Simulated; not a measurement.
Basis-set extrapolation for C₂H₄FNSi (`FC1=C[SiH2]N1`) (PBE0-D4/def2-TZVP geometry, frozen core, the Gaussian-basis code of the program). Multiplicity 1, RHF reference.

|  | def2-TZVPP | def2-QZVPP |
| --- | --- | --- |
| HF | -520.963703 | -520.983186 |
| MP2 correlation | -0.882305 | -0.950231 |
| CCSD(T) correlation | -0.946434 | not run |

Energies in hartree. Use E(X) = E(∞) + A·exp(−7.88·√X) for Hartree–Fock and E(X) = E(∞) + B·X^(−2.97) for correlation, with X = 3 and 4, and add CCSD(T) minus MP2 of the smaller set to the MP2 limit.

Problem. What is the CCSD(T) energy at the basis-set limit?

Solution. HF limit: -520.983186 + (-0.019483) × 0.13774 = -520.98587. MP2 limit: -0.950231 + (-0.067926) × 0.74074 = -1.00055. Higher-order term: -0.946434 − (-0.882305) = -0.06413. Total: -522.05055 hartree, 88.1 kcal/mol below CCSD(T)/def2-TZVPP.

Wall times of runs on this molecule (9 atoms): PBE0-D4/def2-TZVPP single point, 3.7 s; PBE0-D4/def2-TZVP vibrational analysis, 3 min. They ran on 2 threads of Arm Neoverse V1. The hosts were shared, so the times are rough. The program was a development build.
